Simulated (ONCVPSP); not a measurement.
# Before and after: ONCV potential for plutonium (Pu)

| Quantity | Value |
| --- | --- |
| Element | plutonium |
| Generator | ONCVPSP 4.0.1 |
| Type | optimised norm-conserving Vanderbilt (ONCV) |
| Functional | PBE |
| Relativity | scalar-relativistic |
| Frozen core | [Xe] 4f14 5d10 |
| Valence charge | 16 |
| Reference configuration | 5f6 6s2 6p6 7s2 |
| Partial waves | 6s+7s: rc 2.50 bohr, ncon 4, nbas 8, qcut 6.3 1/bohr, 3 projectors, debl 3.2 Ha; 6p: rc 1.80 bohr, ncon 3, nbas 7, qcut 4.7 1/bohr, 2 projectors, debl 3.1 Ha; d scattering state at 0.4 Ha: rc 2.40 bohr, ncon 3, nbas 7, qcut 3.7 1/bohr, 2 projectors, debl 0.9 Ha; 5f: rc 1.40 bohr, ncon 3, nbas 8, qcut 14 1/bohr, 2 projectors, debl 1.1 Ha |
| Local potential | polynomial inside 1.10 bohr (lpopt 5, dvloc0 1 Ha) |
| Core correction | Teter function, fcfact 4.5, rcfact 1.4 |

In the d channel the program set the typed energies aside and used 0.050, 0.950 Ha.

Change: all radii but the core radius scaled by about 1.03 (s 2.58, p 1.86, d 2.48, f 1.44 bohr); local potential polynomial inside 1.14 bohr (lpopt 5, dvloc0 1 Ha).

Cutoffs: the cutoffs (Ha) at which the residual kinetic energy of the hardest occupied pseudo-wave falls to 1 and 0.1 mHa per electron; they do not see the model core or the augmentation charge, which bear on the density cutoff. Errors are all-electron minus pseudo energies relative to the spin-unpolarised reference configuration.

Task: Predict the effect on cutoff, ghosts and configuration errors.

Result: The potential gets neither clearly harder nor softer (60 Ha and 70 Ha → 58 Ha and 67 Ha); the bound ghosts move from p, s to s; the lowest positive-energy flag moves from d at 53.0 eV to p at 13.7 eV; the number of tests with a reliable result goes from 3 to 2.

```tsv
quantity	base	changed
cutoff, loose	60 Ha	58 Ha
cutoff, tight	70 Ha	67 Ha
loose cutoff by channel	s 11 Ha, p 13 Ha, f 60 Ha	s 11 Ha, p 12 Ha, f 58 Ha
bound ghosts	s, p	s
GHOST(+) flags under 300 eV	d at 53.0 eV	p at 13.7 eV, d at 64.4 eV
tests with a reliable result	3 of 4	2 of 4
error for 5f6 6s2 6p6 7s1, meV [ΔE 6.33 eV]	-4.2	-4.2
error for 5f6 6s2 6p6 7s0, meV [ΔE 18.05 eV]	-12	-12
rms error of d²Exc/dni dnj with the model core, mHa	1.54	1.60
```

 A true bound ghost makes a file unfit for plane-wave use even where its test errors are small: the radial tests pick states by their node count and pass the ghost by.

Cost: of two timed runs behind this, the shorter needed 7.7 s of wall time and the longer 8.1 s, on one thread (processor not recorded).
